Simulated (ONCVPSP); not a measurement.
**Cf, ONCV: configuration errors across variants**

ONCVPSP 4.0.1 input, shortened (lines: element, Z, core and valence counts, functional; n l f; lmax; l rc ep ncon nbas qcut; lloc lpopt rc5 dvloc0; l nproj debl; icmod fcfact rcfact), PBEsol, scalar-relativistic:

```
  Cf 98.00   13    5  -116133      upf
    1    0    2.00
    2    0    2.00
    2    1    6.00
    3    0    2.00
    3    1    6.00
    3    2   10.00
    4    0    2.00
    4    1    6.00
    4    2   10.00
    4    3   14.00
    5    0    2.00
    5    1    6.00
    5    2   10.00
    5    3   10.00
    6    0    2.00
    6    1    6.00
    7    0    1.00
    7    1    1.00
    3
    0    2.10    0.00    3    7    4.70
    1    2.15    0.00    4    7    5.40
    2    2.10    0.30    5    9    4.70
    3    1.25    0.00    5   10   12.00
    4    5    1.15   -1.00
    0    2    3.50
    1    3    1.80
    2    2    2.30
    3    1    0.90
    0    0.00    0.00
```

In the d channel the program set the typed energies aside and used 0.050, 2.350 Ha.

All-electron excitation energies from the reference (eV): (1) 5f10 6s2 6p6 7s2 7p0 -3.294; (2) 5f10 6s2 6p6 7s1 7p0 3.322; (3) 5f10 6s2 6p6 7s0 7p0 15.564; (4) 5f10 6s2 6p6 7s0 7p2 3.555.

A true bound ghost makes a file unfit for plane-wave use even where its test errors are small: the radial tests pick states by their node count and pass the ghost by.

Errors AE − PS in meV (a dash: test not solved or not reliable):

| change | (1) | (2) | (3) | (4) | bound ghosts | GHOST(+) flags above zero |
| --- | --- | --- | --- | --- | --- | --- |
| base | +2.9 | -2.3 | -9.8 | -2.8 | s | p, d |
| s: qcut 3.3; p: qcut 3.8; d: qcut 3.3; f: qcut 8.5 | +2.7 | -2.3 | -9.3 | -2.7 | s | p, d |
| s: qcut 3.9; p: qcut 4.5; d: qcut 3.9; f: qcut 10 | +2.8 | -2.3 | -9.5 | -2.7 | s | p, d |
| s: qcut 4.3; p: qcut 4.9; d: qcut 4.3; f: qcut 11 | +2.9 | -2.3 | -9.6 | -2.8 | s | p, d |
| s: qcut 4.8; p: qcut 5.5; d: qcut 4.8; f: qcut 12.3 | +2.9 | -2.3 | -9.9 | -2.8 | s | p, d |
| s: qcut 5.2; p: qcut 6; d: qcut 5.2; f: qcut 13.4 | +2.9 | -2.3 | -10 | -2.9 | s | p, d |
| s: qcut 5.6; p: qcut 6.4; d: qcut 5.6; f: qcut 14.2 | +2.9 | -2.3 | -10 | -2.9 | s | p, d |
| s: qcut 6.1; p: qcut 7; d: qcut 6.1; f: qcut 15.5 | +2.9 | -2.3 | -10 | -2.9 | s | p, d |
| s: qcut 6.4; p: qcut 7.4; d: qcut 6.4; f: qcut 16.4 | +2.9 | -2.3 | -10 | -2.9 | s | p, d |
| s: qcut 7; p: qcut 8; d: qcut 7; f: qcut 17.8 | +2.9 | -2.3 | -11 | -2.9 | s | p, d |

Question: Give the same row for: s: qcut 3.1; p: qcut 3.6; d: qcut 3.1; f: qcut 8.

Answer: +2.7, -2.3, -9.2, -2.6; bound ghosts: s; GHOST(+) flags above zero: p, d.

Time and hardware: 10 timed runs behind this took 6.7 to 6.9 s of wall time each (median 6.8 s), on one thread (processor not recorded).
